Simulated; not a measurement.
Computed with an electronic-structure code on PBE0-D4/def2-TZVP structures; ΔE is electronic, products minus reactants. CBS: MP2 limit from def2 TZ/QZ plus the TZ coupled-cluster correction, frozen cores. DFT in def2-TZVPP. B3LYP here is the variant with VWN-RPA as its local correlation; programs differ in this. Each species was taken in one conformer, which may not be the lowest.

Consider the redistribution: `C[SiH](F)[O][AlH2]` + `O=C(O[SiH3])[SiH2]F` → `C[Si](F)(F)[O][AlH2]` + `O=C([SiH3])O[SiH3]`.

| level | ΔE (kJ/mol) |
| --- | --- |
| ωB97X-V | -36.6 |
| PBE | -35.1 |
| PBE0 | -37.9 |
| B3LYP | -34.4 |
| SCS-MP2/def2-TZVPP | -34.6 |
| HF/def2-QZVPP | -37.4 |
| SCS-MP2/def2-QZVPP | -34.0 |
| CCSD/CBS(def2) | -37.7 |

**Question.** What does CCSD(T)/CBS give? (Best estimate.)

**Answer.** The program gave: -37.7 kJ/mol. The listed levels differ from it by 1.1, 2.6, -0.2, 3.3, 3.1, 0.3, 3.7, 0.0 kJ/mol.

Largest T1 diagnostic among the species: 0.016.

CCSD(T)/CBS has its own doubt, a few kJ/mol and more with outer-core shells, so smaller differences from it don't rank the levels.

Wall times of runs on species here (11 atoms): PBE0-D4/def2-TZVPP single point (4 runs), 1.5 to 3.4 s each; CCSD(T)/def2-TZVPP single point (4 runs), 91 s to 4.2 min each. They ran on 4 threads of various AMD EPYC and Arm Neoverse processors. The hosts were shared, and the program was a development build.
